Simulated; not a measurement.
Reactions of `B[CH2][GeH2][F]`.

Gas-phase electronic energies from the program, PBE0-D4/def2-TZVP geometries. CCSD(T)/CBS adds triple-zeta CCSD(T) − MP2 to the extrapolated MP2 energy (def2 sets, frozen cores). This one scheme is used for every species. DFT in def2-TZVPP. B3LYP here is the variant with VWN-RPA as its local correlation; programs differ in this. For As, Ga, Ge outer-core shells are correlated without core-valence functions, which leaves a few kJ/mol of doubt a bond. Scalar relativity is left out up to krypton. One conformer a species, not always the lowest.

```json
{"reaction": "`B[CH2][GeH2][F]` + `C=C([SiH3])S` → `BSC(=C)[SiH3]` + `[CH3][GeH2][F]`", "CCSD(T)/CBS(def2) (kJ/mol)": "?"}
{"reaction": "`B[CH2][GeH2][F]` + `[Cl][GeH3]` → `B[CH2][GeH2][Cl]` + `[F][GeH3]`", "CCSD(T)/CBS(def2) (kJ/mol)": "2"}
{"reaction": "`B[CH2][GeH2][F]` + `[GaH3]` → `B[CH2][GeH3]` + `[F][GaH2]`", "CCSD(T)/CBS(def2) (kJ/mol)": "?"}
{"reaction": "`B[CH2][GeH2][F]` + arsine → `B[AsH2]` + `[CH3][GeH2][F]`", "CCSD(T)/CBS(def2) (kJ/mol)": "-7"}
{"reaction": "`B[CH2][GeH2][F]` + H₂ → `[F][GeH3]` + `BC`", "CCSD(T)/CBS(def2) (kJ/mol)": "-4"}
{"reaction": "`B[CH2][GeH2][F]` → `BC` + `[F][GeH]`", "CCSD(T)/CBS(def2) (kJ/mol)": "127"}
{"reaction": "`B[CH2][GeH2][F]` + `OC(F)F` → `BCOC(F)F` + `[F][GeH3]`", "CCSD(T)/CBS(def2) (kJ/mol)": "117"}
{"reaction": "`B[CH2][GeH2][F]` + CH₄ → `B[CH2][GeH2][CH3]` + H–F", "CCSD(T)/CBS(def2) (kJ/mol)": "70"}
{"reaction": "`B[CH2][GeH2][F]` + `[NH2][GeH3]` → `B[NH][GeH3]` + `[CH3][GeH2][F]`", "CCSD(T)/CBS(def2) (kJ/mol)": "?"}
```

Q: Fill in the missing values. (An estimate is asked.)

A: The calculation gave: `B[CH2][GeH2][F]` + `C=C([SiH3])S` → `BSC(=C)[SiH3]` + `[CH3][GeH2][F]`: -90.6 kJ/mol; `B[CH2][GeH2][F]` + `[GaH3]` → `B[CH2][GeH3]` + `[F][GaH2]`: -44.2 kJ/mol; `B[CH2][GeH2][F]` + `[NH2][GeH3]` → `B[NH][GeH3]` + `[CH3][GeH2][F]`: -130.6 kJ/mol.

Largest T1 diagnostic: 0.014, for `[F][GaH2]`.

Wall times of runs on species here (2 to 13 atoms): PBE0-D4/def2-TZVPP single point (22 runs), 0.05 to 4.2 s each; PBE0-D4/def2-TZVP relaxation (22 runs), 0.15 to 84 s each; CCSD(T)/def2-TZVPP single point (22 runs), 0.1 s to 3.4 min each; PBE0-D4/def2-TZVP vibrational analysis (19 runs), 0.15 s to 11 min each. They ran on 2 to 4 threads of various Arm Neoverse and Intel Xeon processors (where recorded). Some hosts were shared with other jobs. The program was a development build.
